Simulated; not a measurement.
The same group exchange along the group Ti, Zr, Hf.

Isolated molecules relaxed with PBE0-D4/def2-TZVP; ΔE leaves out vibrations. CCSD(T)/CBS is the MP2 limit (def2-TZVPP, def2-QZVPP) plus CCSD(T) − MP2 in def2-TZVPP, frozen cores. Functionals use def2-TZVPP. Elements past krypton have def2 core potentials. For Hf, Ti, Zr outer-core shells are correlated without core-valence functions, which leaves a few kJ/mol of doubt a bond. Scalar relativity is left out up to krypton. One conformer a species, not always the lowest.

| reaction | CCSD(T)/CBS(def2) (kcal/mol) |
| --- | --- |
| `[OH][Ti]([OH])([OH])[F]` + `O=CC(O)S` → `[OH][Ti]([OH])([OH])[SH]` + `O=CC(O)F` | 21.1 |
| `[OH][Zr]([OH])([OH])[F]` + `O=CC(O)S` → `[OH][Zr]([OH])([OH])[SH]` + `O=CC(O)F` | 23.7 |
| `[OH][Hf]([OH])([OH])[F]` + `O=CC(O)S` → `[OH][Hf]([OH])([OH])[SH]` + `O=CC(O)F` | ? |

Task: Fill in the missing values. (An estimate is asked.)

Result: Computed: `[OH][Hf]([OH])([OH])[F]` + `O=CC(O)S` → `[OH][Hf]([OH])([OH])[SH]` + `O=CC(O)F`: +23.7 kcal/mol.

Largest T1 diagnostic: 0.025, for `[OH][Ti]([OH])([OH])[SH]`.

Wall times of runs on species here (8 to 9 atoms): PBE0-D4/def2-TZVPP single point (8 runs), 1.9 to 4.5 s each; CCSD(T)/def2-TZVPP single point (8 runs), 1.7 to 6 min each. They ran on 2 to 4 threads of various Arm Neoverse and Intel Xeon processors. The hosts were shared, so the times are rough. The program was a development build.
